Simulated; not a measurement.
Reaction (redistribution): `OBSCO` + `C/N=C(\C)[SiH3]` → `C/N=C(\C)BO` + `OCS[SiH3]`

Program: an electronic-structure code. Geometries: PBE0-D4/def2-TZVP. ΔE: electronic, gas phase. CCSD(T)/CBS adds triple-zeta CCSD(T) − MP2 to the extrapolated MP2 energy (def2 sets, frozen cores). Double bonds are as drawn, so ΔE can hold a change between cis and trans. DFT in def2-TZVPP. B3LYP here is the variant with VWN-RPA as its local correlation; programs differ in this. Each species was taken in one conformer, which may not be the lowest.

```json
{"level": "PBE0-D4", "ΔE (kcal/mol)": "0.4", "difference from CCSD(T)/CBS": "0.3"}
{"level": "ωB97X-V", "ΔE (kcal/mol)": "0.4", "difference from CCSD(T)/CBS": "0.3"}
{"level": "ωB97M-V", "ΔE (kcal/mol)": "0.2", "difference from CCSD(T)/CBS": "0.1"}
{"level": "B2PLYP", "ΔE (kcal/mol)": "0.5", "difference from CCSD(T)/CBS": "0.4"}
{"level": "r2SCAN", "ΔE (kcal/mol)": "0.6", "difference from CCSD(T)/CBS": "0.5"}
{"level": "PBE0", "ΔE (kcal/mol)": "0.3", "difference from CCSD(T)/CBS": "0.2"}
{"level": "B3LYP", "ΔE (kcal/mol)": "0.5", "difference from CCSD(T)/CBS": "0.4"}
{"level": "HF/def2-TZVPP", "ΔE (kcal/mol)": "-0.5", "difference from CCSD(T)/CBS": "-0.6"}
{"level": "MP2/def2-TZVPP", "ΔE (kcal/mol)": "0.6", "difference from CCSD(T)/CBS": "0.5"}
{"level": "SCS-MP2/def2-TZVPP", "ΔE (kcal/mol)": "0.5", "difference from CCSD(T)/CBS": "0.4"}
{"level": "CCSD/def2-TZVPP", "ΔE (kcal/mol)": "0.3", "difference from CCSD(T)/CBS": "0.2"}
{"level": "CCSD(T)/def2-TZVPP", "ΔE (kcal/mol)": "0.5", "difference from CCSD(T)/CBS": "0.4"}
{"level": "HF/def2-QZVPP", "ΔE (kcal/mol)": "-0.5", "difference from CCSD(T)/CBS": "-0.6"}
{"level": "MP2/def2-QZVPP", "ΔE (kcal/mol)": "0.3", "difference from CCSD(T)/CBS": "0.2"}
{"level": "SCS-MP2/def2-QZVPP", "ΔE (kcal/mol)": "0.2", "difference from CCSD(T)/CBS": "0.1"}
{"level": "MP2/CBS(def2)", "ΔE (kcal/mol)": "0.1", "difference from CCSD(T)/CBS": "0.0"}
{"level": "CCSD(T)/CBS", "ΔE (kcal/mol)": "0.1", "difference from CCSD(T)/CBS": "0"}
```

Largest T1 diagnostic among the species: 0.013.

In def2-TZVPP, CCSD(T) changes the Hartree–Fock value by +1.0 kcal/mol (the triples alone add +0.2 kcal/mol) and MP2 changes it by +1.1 kcal/mol.

CCSD(T)/CBS has its own doubt, a few kJ/mol and more with outer-core shells, so smaller differences from it don't rank the levels.

Wall-clock times of runs on species here (10 to 14 atoms): PBE0-D4/def2-TZVPP single point (4 runs), 2.5 to 5.5 s each; wB97X-V/def2-TZVPP single point (4 runs), 6.5 to 12 s each; wB97M-V/def2-TZVPP single point (4 runs), 9 to 17 s each; MP2/def2-QZVPP single point (4 runs), 17 to 54 s each; CCSD(T)/def2-TZVPP single point (4 runs), 92 s to 11 min each; PBE0-D4/def2-TZVP vibrational analysis (2 runs), 3 to 4 min each. They ran on 2 to 4 threads of various Arm Neoverse and Intel Xeon processors. The hosts were shared, and the program was a development build.
